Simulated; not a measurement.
Values are calculated unless marked as measured or tabulated.
All-electron atom: the gallium ion Ga3+ in [Ar] 3d10 (the NIST ground configuration). Level of theory: scalar-relativistic Kohn-Sham, PBE, spin-polarised, spherical densities, finite nucleus; Fermi nuclear charge, rms radius 3.9973 fm (a radial shooting solver on a logarithmic mesh with Libxc functionals).

Normalised radial functions P(r) = r R(r), r in bohr:

r	3s	3p	4s
0.005305	0.1947	0.0096	0.0637
0.006853	0.2373	0.0153	0.0776
0.008923	0.2862	0.0248	0.0936
0.01162	0.3371	0.0398	0.1102
0.01513	0.3845	0.0631	0.1257
0.0197	0.4189	0.0987	0.1369
0.02545	0.4262	0.1493	0.1391
0.03314	0.3889	0.2230	0.1267
0.04315	0.2858	0.3213	0.0927
0.05618	0.1027	0.4413	0.0324
0.07316	-0.1556	0.5684	-0.0524
0.0945	-0.4387	0.6667	-0.1448
0.1231	-0.6766	0.6888	-0.2208
0.1602	-0.7327	0.5638	-0.2342
0.2086	-0.4938	0.2439	-0.1472
0.2695	0.0287	-0.2342	0.0329
0.3509	0.7082	-0.7828	0.2526
0.457	1.2396	-1.1948	0.3861
0.595	1.3766	-1.3046	0.3216
0.7748	1.1136	-1.1002	0.0426
1.001	0.6855	-0.7393	-0.3357
1.303	0.3057	-0.3801	-0.6734
1.697	0.0948	-0.1443	-0.8118
2.21	0.0187	-0.0376	-0.7038
2.877	0.0021	-0.0060	-0.4384
3.717	0.0001	-0.0006	-0.1915
4.84	0.0000	0.0000	-0.0516
6.302	0.0000	0.0000	-0.0078

3s: eigenvalue -181.76 eV, 2 radial nodes at r = 0.0629, 0.266 bohr, <r> = 0.652 bohr, 90 % of the charge inside 0.976 bohr. 3p: eigenvalue -132.49 eV, 1 radial node at r = 0.240 bohr, <r> = 0.679 bohr, 90 % of the charge inside 1.05 bohr. 4s (empty): eigenvalue -36.575 eV, 3 radial nodes at r = 0.0626, 0.259, 0.799 bohr, <r> = 1.96 bohr, 90 % of the charge inside 2.86 bohr.

Cost: the run behind this took 2.7 s of wall time on one thread (processor not recorded).
